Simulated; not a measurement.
All-electron atom: Ds in [Rn] 5f14 6d8 7s1 7d1 (a chosen configuration; the ground configuration is not known).

Method: scalar-relativistic Kohn-Sham, exchange-only PBE, spin-polarised, spherical densities, point nucleus; open shells are filled with parallel spins first (spin-orbit coupling, left out, can overturn this in heavy ions); computed with a radial shooting solver on a logarithmic mesh with Libxc functionals.

Energy parts (Ry):
| part | energy |
|---|---|
| total | -89588.4784 |
| kinetic | 118687.9869 |
| electron-nucleus | -238965.4498 |
| Hartree | 31996.1160 |
| exchange | -1307.1314 |

Orbitals (lengths in bohr, moments of r in powers of bohr; <r^-3> diverges for s and p1/2):
orbital  occ.  eigenvalue (Ry)  <r^-3>
1s up       1        -13541.50       -
1s down     1        -13541.49       -
2s up       1        -2732.840       -
2s down     1        -2732.835       -
2p up       3        -2064.424  106700
2p down     3        -2064.419  106700
3s up       1        -728.0991       -
3s down     1        -728.0968       -
3p up       3        -549.6913   27870
3p down     3        -549.6891   27870
3d up       5        -440.2725    2504
3d down     5        -440.2688    2504
4s up       1        -205.6285       -
4s down     1        -205.6239       -
4p up       3        -148.0268    8022
4p down     3        -148.0225    8022
4d up       5        -106.3732   677.8
4d down     5        -106.3681   677.8
4f up       7        -67.09851   158.9
4f down     7        -67.09366   158.9
5s up       1        -52.29078       -
5s down     1        -52.28022       -
5p up       3        -33.29145    2254
5p down     3        -33.28189    2254
5d up       5        -18.28220   166.6
5d down     5        -18.27208   166.6
5f up       7         -4.53562   27.17
5f down     7         -4.51524   27.27
6s up       1         -9.24142       -
6s down     1         -9.19994       -
6p up       3         -4.34620   419.4
6p down     3         -4.26170   426.8
6d up       5         -0.86921   15.97
6d down     3         -0.73373   16.34
7s up       1         -0.98834       -
7s down     0         -0.84920       -
7d up       1         -0.04701  0.2012

The highest occupied level is 7d up at -0.640 eV. The configuration is held as typed, so some empty levels lie below it. Spin moment in Bohr magnetons: 4. Summed over all electrons, <r^2> = 193.6 bohr^2, which gives a Langevin (diamagnetic) susceptibility term of -153 x 10^-6 cm^3/mol. The density falls to 0.001 e/bohr^3 at r = 4.23 bohr.

Run on one thread of a shared host, so times are rough (Arm Neoverse V2): 0.47 s of CPU time, 0.47 s wall, 18 iterations on 2728 mesh points.
